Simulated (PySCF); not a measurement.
H6Al2O4, singlet, at the geometry of the source list. Base run: PySCF with PBE/STO-3G.

The PySCF input:
```python
from pyscf import gto, scf, dft

mol = gto.Mole()
mol.atom = '''
    Al    1.266300   -0.061900   -0.022200
    Al   -1.271500    0.060800    0.027000
    H    -0.057300    1.227500    0.023900
    O     2.015800   -0.002900    1.430800
    H     2.377700    0.039300    2.300900
    O     1.953600    0.017400   -1.505100
    H     2.259000    0.035900   -2.398000
    H     0.053000   -1.223800   -0.006600
    O    -1.977700   -0.035400    1.499800
    H    -2.267600   -0.076500    2.397300
    O    -2.010000    0.016000   -1.432300
    H    -2.341300    0.003600   -2.315500
'''
mol.basis = 'sto-3g'
mol.charge = 0
mol.spin = 0
mol.verbose = 4
mol.build()

mf = dft.RKS(mol)
mf.xc = 'pbe'
mf.kernel()
mo_i, mo_e, stable_i, stable_e = mf.stability(internal=True, external=True, return_status=True, nroots=6, tol=1e-6)
print('internally stable:', stable_i, ' externally stable:', stable_e)
if not stable_e:
    umf = mf.to_uhf() if not hasattr(mf, 'xc') else mf.to_uks()
    umf.scf_summary = {}
    umf.kernel(umf.make_rdm1(mo_e, umf.mo_occ))
```

The bond that is stretched is that between atoms 7 and 6. A test that says stable can miss a lower solution.

The base run was repeated with changes; each row names its change, and settings that it needs were set with it.

```tsv
change	ΔE vs base (kcal/mol)	<S^2>	HOMO-LUMO gap (eV)	stability test says	outcome
base	0.000	0.000	4.80	stable	converged
bond × 1.25	15.14	0.000	3.89	stable	converged
bond × 1.5	52.05	0.000	1.93	stable	converged
bond × 1.8	93.8	0.000	0.16	external instability	converged
bond × 2.2	-	-	-	-	not converged
bond × 3.0	-	-	-	-	not converged
```

Where a bond breaks into two radicals, a solution with restricted orbitals usually stops being the lowest and lies too high; an unrestricted one lies lower at the price of spin contamination, which <S^2> shows.
